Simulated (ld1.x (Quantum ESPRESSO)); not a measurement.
# Pseudopotential generation for Am (Z = 95): RRKJ, PW91, fully relativistic.

| Item | Value |
| --- | --- |
| Element | americium |
| Generator | ld1.x (Quantum ESPRESSO) 7.5 |
| Type | norm-conserving RRKJ (Kleinman–Bylander form) |
| Functional | PW91 |
| Relativity | fully relativistic |
| Frozen core | [Rn] |
| Valence charge | 9 |
| Reference configuration | 5f7 6d0 7s2 7p0 |
| Partial waves | 7s (bound): rc 3.60 bohr; 6d (bound, empty): rc 4.20 bohr; 5f (bound): rc 1.40 bohr; 7p (bound, empty): rc 4.10 bohr |
| Local potential | the p channel |
| Core correction | none |

Open shells are filled in proportion to 2j + 1 (rel_dist='average').

All-electron outer shells of the reference configuration (PW91, scalar-relativistic, ld1.x):

```tsv
shell	level (eV)	outermost node (bohr)	outermost maximum (bohr)
6s	-50.88	0.73	1.26
6p	-22.91	0.83	1.52
7s	-3.92	1.66	3.43
5f	-2.57	0.41	0.96
6d	-1.22	1.01	2.45
7p	-0.97	2.15	5.12
```

**Question.** Does the generator finish with these settings?

**Answer.** No. ld1.x (Quantum ESPRESSO) 7.5 stopped with "compute_chi: n is too large": near the origin the numerical χ = (ε − T − V_loc)φ did not join its small-r series within 0.05 bohr.

Cost: the calculation behind this lasted 0.32 s of wall time on one thread (processor not recorded).
